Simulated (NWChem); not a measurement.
CH₆AlFO; SMILES of its parts OC.[AlH2][F]

```xyz
10

Al     0.6759    -0.8047    -0.0089
H      1.3977    -0.3739    -1.3656
H      1.4796    -1.2267     1.2942
F     -0.8562    -1.5266    -0.1934
C     -0.0899     2.1474    -0.1421
O     -0.3028     0.8695     0.4489
H     -0.2283     2.1111    -1.2333
H      0.9443     2.4380     0.0780
H     -0.7712     2.8834     0.3072
H     -1.2140     0.5567     0.3220
```
Atoms are numbered in this order, from 1.

Computed with NWChem. Pople sets run with spherical d functions. All runs use the structure optimised with PBE0/def2-SVP. Atomic charges in e: unrestrained fits to the electrostatic potential beside Mulliken populations; buried atoms are poorly determined by the fit.

Question: Predict the results for Hartree-Fock/6-31G*. Quantities: ESP Al1; Mulliken Al1; ESP F4; Mulliken F4; ESP C5; Mulliken C5; ESP O6; Mulliken O6; relative RMS misfit of the potential (%).

Answer: 
| Item | Value |
|---|---|
| ESP Al1 | 0.94 |
| Mulliken Al1 | 0.97 |
| ESP F4 | -0.52 |
| Mulliken F4 | -0.64 |
| ESP C5 | 0.24 |
| Mulliken C5 | -0.18 |
| ESP O6 | -0.54 |
| Mulliken O6 | -0.82 |
| relative RMS misfit of the potential (%) | 18 |
